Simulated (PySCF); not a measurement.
HgI2, charge +1, quartet, at a GFN2-xTB geometry of the parent state (such geometries of metal compounds can be far from the true shape) (a state made from the parent by changing its charge; the spin is typed, not shown lowest) (core potentials on Hg, I).

The PySCF input:
```python
from pyscf import gto, scf, dft

mol = gto.Mole()
mol.atom = '''
    Hg    0.000000    0.000000    0.000000
    I     0.000000    0.000000    2.591459
    I    -0.000000   -0.000000   -2.591459
'''
mol.basis = 'def2-sv(p)'
mol.ecp = {'Hg': 'def2-sv(p)', 'I': 'def2-sv(p)'}
mol.charge = 1
mol.spin = 3
mol.verbose = 4
mol.build()

mf = dft.UKS(mol)
mf.xc = 'r2scan'
mf.kernel()
```

Question: Predict the <S^2> from PySCF with R2SCAN/def2-SV(P).

Answer: 3.756

Question: Predict the Mulliken (on the basis functions themselves) charges in atom order from R2SCAN/def2-SV(P).

Answer: Hg1 0.24, I2 0.38, I3 0.38

Question: Predict the number of basis functions from R2SCAN/def2-SV(P).

Answer: 77

Question: Predict the HOMO energy from R2SCAN/def2-SV(P).

Answer: -8.86 eV

These values belong to the state on which the SCF converged, which isn't shown to be the lowest.

Question: Roughly what does it cost on one core?

Answer: roughly 13 core-seconds.
